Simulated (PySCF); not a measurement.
Excitations are Tamm–Dancoff values on a coarser integration grid. The basis has no diffuse functions, so Rydberg states are missing or too high.

# CH3O2 (charge 1, multiplicity 1)

Level of theory: PBE0-D4/def2-TZVP (PySCF). In this run the bonds changed from the drawn structure [O+]CO.

```yaml
HOMO: -17.76 eV
LUMO: -8.16 eV
HOMO–LUMO gap: 9.59 eV
S1 excitation (TDA): 7.66 eV
S1 oscillator strength: 0.000
brightest of the four lowest singlets (TDA): 9.41 eV
T1 excitation (TDA): 6.29 eV
S1–T1 gap (TDA): 1.37 eV
vertical ionisation energy (Delta-SCF): 20.61 eV
total_energy: -5168.41 eV
cost: about 40 core-seconds (a rough figure)
```

```xyz
6

O     -0.9605     0.5220     0.5392
C     -0.0106    -0.0723    -0.0384
O      1.1110     0.5015     0.0040
H     -1.8148     0.0576     0.4915
H     -0.1515    -1.0304    -0.5468
H      1.8264     0.0216    -0.4494
```
Charge +1, spin multiplicity 1.
